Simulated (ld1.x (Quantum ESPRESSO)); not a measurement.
## Pseudopotential generation for francium: PAW, BLYP, fully relativistic.

Input for ld1.x (Quantum ESPRESSO) 7.5:

```
&input
   title='Fr', zed=87., rel=2, dft='BLYP', iswitch=3,
   config='[Rn] 6d1 7s0 7p0', rel_dist='average',
   nld=5, rlderiv=5.15, eminld=-2.0, emaxld=5.0, deld=0.02
 /
 &inputp
   pseudotype=3, lpaw=.true., tm=.true., lloc=-2, rcloc=4.10,
   nlcc=.true., new_core_ps=.true., rcore=2.15,
   which_augfun='BESSEL', rmatch_augfun=3.25,
   file_pseudopw='Fr.UPF', file_wfcaegen='ae.wfc', file_wfcncgen='nc.wfc', file_beta='beta', file_chi='chi', file_wfcusgen='us.wfc'
 /
6
7S  1  0   0.00   0.00  3.35  4.35  0.0
7S  1  0   0.00   0.45  3.35  4.35  0.0
7P  2  1   0.00   0.00  3.45  4.55  0.0
7P  2  1   0.00   4.40  3.45  4.55  0.0
6D  3  2   1.00   0.00  4.35  4.75  0.0
6D  3  2   0.00   5.00  4.35  4.75  0.0
 &test
   configts(1)='6d1 7s0 7p0'
 /
```

Command:

```bash
ld1.x < Fr.in > Fr.out
```

Output (shortened: banner, matrices, multipoles, cross overlaps and the repeated all-electron block are left out):

```
Program LD1 v.7.5
 classical turning point too close to mesh           7           0          -1
 classical turning point too close to mesh           7           1           1
 classical turning point too close to mesh           7           1          -2
     --------------------------- All-electron run ----------------------------

     Fr
     dirac relativistic calculation

     atomic number is 87.00
     dft =BLYP   lsd =0 sic =0 latt =0  beta=0.20 tr2=1.0E-14
     Exchange-correlation= BLYP
                           (   1   3   1   3   0   0   0)
     mesh =1287 r(mesh) = 100.39294 a.u. xmin = -7.00 dx = 0.01250
     1 Ry =  13.60569312 eV, c = 137.03599908

     n l j   nl                  e(Ry)          e(Ha)          e(eV)
     Spin orbit split results
     1 0 0.5 1S 1( 2.00)     -7439.5815     -3719.7908   -101220.6630
     2 0 0.5 2S 1( 2.00)     -1359.5848      -679.7924    -18498.0933
     2 1 0.5 2P 1( 2.00)     -1308.3200      -654.1600    -17800.6010
     2 1 1.5 2P 1( 4.00)     -1094.3654      -547.1827    -14889.6001
     3 0 0.5 3S 1( 2.00)      -335.2892      -167.6446     -4561.8416
     3 1 0.5 3P 1( 2.00)      -312.0948      -156.0474     -4246.2663
     3 1 1.5 3P 1( 4.00)      -263.5458      -131.7729     -3585.7239
     4 0 0.5 4S 1( 2.00)       -81.0945       -40.5472     -1103.3462
     4 1 0.5 4P 1( 2.00)       -70.8459       -35.4229      -963.9070
     4 1 1.5 4P 1( 4.00)       -58.5621       -29.2811      -796.7784
     3 2 1.5 3D 1( 4.00)      -226.1749      -113.0875     -3077.2670
     3 2 2.5 3D 1( 6.00)      -216.0629      -108.0314     -2939.6853
     5 0 0.5 5S 1( 2.00)       -16.2516        -8.1258      -221.1143
     5 1 0.5 5P 1( 2.00)       -12.4914        -6.2457      -169.9545
     5 1 1.5 5P 1( 4.00)        -9.8557        -4.9279      -134.0942
     4 2 1.5 4D 1( 4.00)       -42.0567       -21.0283      -572.2102
     4 2 2.5 4D 1( 6.00)       -39.7728       -19.8864      -541.1359
     6 0 0.5 6S 1( 2.00)        -2.1043        -1.0521       -28.6301
     5 2 1.5 5D 1( 4.00)        -4.4475        -2.2237       -60.5110
     5 2 2.5 5D 1( 6.00)        -4.0824        -2.0412       -55.5434
     4 3 2.5 4F 1( 6.00)       -18.1932        -9.0966      -247.5313
     4 3 3.5 4F 1( 8.00)       -17.6332        -8.8166      -239.9119
     6 1 0.5 6P 1( 2.00)        -1.1690        -0.5845       -15.9056
     6 1 1.5 6P 1( 4.00)        -0.8335        -0.4167       -11.3400
     6 2 1.5 6D 1( 0.40)        -0.0415        -0.0207        -0.5645
     6 2 2.5 6D 1( 0.60)        -0.0357        -0.0179        -0.4863
     7 0 0.5 7S 1( 0.00)        -0.1834        -0.0917        -2.4957
     7 1 0.5 7P 1( 0.00)        -0.0739        -0.0369        -1.0048
     7 1 1.5 7P 1( 0.00)        -0.0585        -0.0292        -0.7957
     Averaged results
     1 0     1S 1( 2.00)     -7439.5815     -3719.7908   -101220.6630
     2 0     2S 1( 2.00)     -1359.5848      -679.7924    -18498.0933
     2 1     2P 1( 6.00)     -1165.6836      -582.8418    -15859.9337
     3 0     3S 1( 2.00)      -335.2892      -167.6446     -4561.8416
     3 1     3P 1( 6.00)      -279.7288      -139.8644     -3805.9047
     4 0     4S 1( 2.00)       -81.0945       -40.5472     -1103.3462
     4 1     4P 1( 6.00)       -62.6567       -31.3284      -852.4879
     3 2     3D 1(10.00)      -220.1077      -110.0539     -2994.7180
     5 0     5S 1( 2.00)       -16.2516        -8.1258      -221.1143
     5 1     5P 1( 6.00)       -10.7343        -5.3672      -146.0477
     4 2     4D 1(10.00)       -40.6863       -20.3432      -553.5656
     6 0     6S 1( 2.00)        -2.1043        -1.0521       -28.6301
     5 2     5D 1(10.00)        -4.2284        -2.1142       -57.5304
     4 3     4F 1(14.00)       -17.8732        -8.9366      -243.1773
     6 1     6P 1( 6.00)        -0.9453        -0.4727       -12.8618
     6 2     6D 1( 1.00)        -0.0380        -0.0190        -0.5176
     7 0     7S 1( 0.00)        -0.1834        -0.0917        -2.4957
     7 1     7P 1( 0.00)        -0.0636        -0.0318        -0.8654

     final scf error:  4.6E-15 reached in  33 iterations

     Etot =  -48659.767318 Ry,  -24329.883659 Ha, -662049.861562 eV

     Ekin =   58066.796797 Ry,   29033.398399 Ha,  790039.017861 eV
     Encl = -124296.920887 Ry,  -62148.460443 Ha,-1691145.761715 eV
     Eh   =   18438.754759 Ry,    9219.377379 Ha,  250872.038819 eV
     Exc  =    -868.397988 Ry,    -434.198994 Ha,  -11815.156527 eV

     normalization and overlap integrals

     s(1S/1S) =  1.000000  <r> =   0.0148  <r2> =    0.0003  r(max) =   0.0090
     s(2S/2S) =  1.000000  <r> =   0.0614  <r2> =    0.0045  r(max) =   0.0528
     s(2P/2P) =  1.000000  <r> =   0.0501  <r2> =    0.0032  r(max) =   0.0386
     s(2P/2P) =  1.000000  <r> =   0.0597  <r2> =    0.0043  r(max) =   0.0466
     s(3S/3S) =  1.000000  <r> =   0.1598  <r2> =    0.0294  r(max) =   0.1491
     s(3P/3P) =  1.000000  <r> =   0.1506  <r2> =    0.0265  r(max) =   0.1383
     s(3P/3P) =  1.000000  <r> =   0.1679  <r2> =    0.0328  r(max) =   0.1548
     s(4S/4S) =  1.000000  <r> =   0.3499  <r2> =    0.1384  r(max) =   0.3317
     s(4P/4P) =  1.000000  <r> =   0.3495  <r2> =    0.1392  r(max) =   0.3276
     s(4P/4P) =  1.000000  <r> =   0.3850  <r2> =    0.1684  r(max) =   0.3621
     s(3D/3D) =  1.000000  <r> =   0.1453  <r2> =    0.0248  r(max) =   0.1205
     s(3D/3D) =  1.000000  <r> =   0.1505  <r2> =    0.0264  r(max) =   0.1236
     s(5S/5S) =  1.000000  <r> =   0.7503  <r2> =    0.6298  r(max) =   0.7023
     s(5P/5P) =  1.000000  <r> =   0.7891  <r2> =    0.7001  r(max) =   0.7291
     s(5P/5P) =  1.000000  <r> =   0.8720  <r2> =    0.8547  r(max) =   0.8058
     s(4D/4D) =  1.000000  <r> =   0.3850  <r2> =    0.1710  r(max) =   0.3531
     s(4D/4D) =  1.000000  <r> =   0.3960  <r2> =    0.1807  r(max) =   0.3621
     s(6S/6S) =  1.000000  <r> =   1.7647  <r2> =    3.4950  r(max) =   1.5826
     s(5D/5D) =  1.000000  <r> =   1.0170  <r2> =    1.1812  r(max) =   0.8906
     s(5D/5D) =  1.000000  <r> =   1.0499  <r2> =    1.2596  r(max) =   0.9246
     s(4F/4F) =  1.000000  <r> =   0.3945  <r2> =    0.1840  r(max) =   0.3116
     s(4F/4F) =  1.000000  <r> =   0.4002  <r2> =    0.1892  r(max) =   0.3156
     s(6P/6P) =  1.000000  <r> =   2.0563  <r2> =    4.7968  r(max) =   1.7711
     s(6P/6P) =  1.000000  <r> =   2.3586  <r2> =    6.3335  r(max) =   2.0069
     s(6D/6D) =  1.000000  <r> =   6.6398  <r2> =   57.2095  r(max) =   3.9912
     s(6D/6D) =  1.000000  <r> =   7.3063  <r2> =   69.0147  r(max) =   4.4110
     s(7S/7S) =  1.000000  <r> =   5.3890  <r2> =   33.2008  r(max) =   4.4664
     s(7P/7P) =  1.000000  <r> =   7.8579  <r2> =   71.5208  r(max) =   6.3382
     s(7P/7P) =  1.000000  <r> =   9.0400  <r2> =   94.1522  r(max) =   7.4565

     ------------------------ End of All-electron run ------------------------

     --------------------- Generating PAW atomic setup --------------------

      Generating local potential from pseudized AE potential:
      Matching radius rcloc =   4.1000
      Enforcing V''(0)=0 (lloc=-2)

      Local pseudo, rcloc= 4.092 Estimated cut-off energy=     1.88 Ry

      Computing core charge for nlcc:

       r > 2.16 : true rho core
      Core charge pseudized with two Bessel functions
      Integrated core pseudo-charge :  14.35

     Fully relativistic calculation: |psi|^2

     Wfc 7S LC norm =  0.99998108 SC norm =  0.00001823 missing  0.00000068
     Speed at rcutus      0.241 a.u.,  v/c =  0.001761,  (v/c)^2 =  0.00000310

     Wfc 7P LC norm =  0.99999191 SC norm =  0.00000800 missing  0.00000009
     Speed at rcutus      0.179 a.u.,  v/c =  0.001305,  (v/c)^2 =  0.00000170

     Wfc 7P LC norm =  0.99999396 SC norm =  0.00000515 missing  0.00000090
     Speed at rcutus      0.133 a.u.,  v/c =  0.000971,  (v/c)^2 =  0.00000094

     Wfc 6D LC norm =  0.99998596 SC norm =  0.00001390 missing  0.00000013
     Speed at rcutus      0.205 a.u.,  v/c =  0.001494,  (v/c)^2 =  0.00000223

     Wfc 6D LC norm =  0.99998872 SC norm =  0.00000984 missing  0.00000144
     Speed at rcutus      0.197 a.u.,  v/c =  0.001440,  (v/c)^2 =  0.00000207
      Wfc-us  7S rcutus= 4.302  Estimated cut-off energy=     6.63 Ry
      Wfc-us  7S rcutus= 4.302  Estimated cut-off energy=     3.45 Ry
      Wfc-us  7P rcutus= 4.523  Estimated cut-off energy=     8.25 Ry
      Wfc-us  7P rcutus= 4.523  Estimated cut-off energy=     8.08 Ry
      Wfc-us  7P rcutus= 4.523  Estimated cut-off energy=     5.72 Ry
      Wfc-us  7P rcutus= 4.523  Estimated cut-off energy=     5.30 Ry
      Wfc-us  6D rcutus= 4.755  Estimated cut-off energy=     4.95 Ry
      Wfc-us  6D rcutus= 4.755  Estimated cut-off energy=     4.92 Ry
      Wfc-us  6D rcutus= 4.755  Estimated cut-off energy=     6.57 Ry
      Wfc-us  6D rcutus= 4.755  Estimated cut-off energy=     6.45 Ry

     Required augmentation: BESSEL   radius:    3.250000
     Suggested rho cutoff for augmentation:   9.30 Ry

     Estimated PAW energy = -868.302932 Ryd

     ------------------- End of pseudopotential generation -------------------

 classical turning point too close to mesh           7           0          -1
 classical turning point too close to mesh           7           1           1
 classical turning point too close to mesh           7           1          -2
     Computing logarithmic derivative in   5.15703

       Warning: n=1, l=0 expected 0 nodes, found 1
       Setting wfc to zero for this iteration
       (This warning will only be printed once per wavefunction)

       Zero norm: self consistency problem; state:  3 (l=  0, j=0.5)

       Warning: n=2, l=1 expected 0 nodes, found 1
       Setting wfc to zero for this iteration
       (This warning will only be printed once per wavefunction)

       Zero norm: self consistency problem; state:  4 (l=  1, j=0.5)
       Zero norm: self consistency problem; state:  5 (l=  1, j=1.5)
     Computing logarithmic derivative in   5.15703
     Computing the partial wave expansion
     R is outside the sphere for l=    0 j= 0.50
     R is outside the sphere for l=    0 j= 0.50
     R is outside the sphere for l=    1 j= 0.50
     R is outside the sphere for l=    1 j= 0.50
     R is outside the sphere for l=    1 j= 1.50
     R is outside the sphere for l=    1 j= 1.50
     R is outside the sphere for l=    2 j= 1.50
     R is outside the sphere for l=    2 j= 1.50
     R is outside the sphere for l=    2 j= 2.50
     R is outside the sphere for l=    2 j= 2.50

     ---------------------- Testing the pseudopotential ----------------------

     Fr
     dirac relativistic calculation

     atomic number is 87.00   valence charge is  1.00
     dft = SLA  LYP  B88  BLYP   lsd =0 sic =0 latt =0  beta=0.20 tr2=1.0E-14
     mesh =1287 r(mesh) = 100.39294 xmin = -7.00 dx = 0.01250

     n l  j  nl             e AE (Ry)       e PS (Ry)    De AE-PS (Ry)
     3 2 1.5 6D   1( 0.40)       -0.04149       -0.04148       -0.00000
     3 2 2.5 6D   1( 0.60)       -0.03574       -0.03574       -0.00000
     1 0 0.5 7S   1( 0.00)       -0.18343       -0.18343        0.00000
     2 1 0.5 7P   1( 0.00)       -0.07385       -0.07385        0.00000
     2 1 1.5 7P   1( 0.00)       -0.05848       -0.05848        0.00000

     eps = 5.3E-15  iter =  9

     Etot =  -48659.767318 Ry,  -24329.883659 Ha, -662049.861562 eV
     Etotps =  -868.302932 Ry,    -434.151466 Ha,  -11813.863229 eV

     Ekin =       0.944939 Ry,       0.472469 Ha,      12.856548 eV
     Encl =      -0.982080 Ry,      -0.491040 Ha,     -13.361883 eV
     Ehrt =       0.132253 Ry,       0.066126 Ha,       1.799391 eV
     Ecxc =    -868.398043 Ry,    -434.199022 Ha,  -11815.157285 eV
     (Ecc =     -14.376295 Ry,      -7.188148 Ha,    -195.599458 eV)

     ---------------------- End of pseudopotential test ----------------------
```

Generation and configuration tests took about 2.5 s on one core of a shared server CPU.
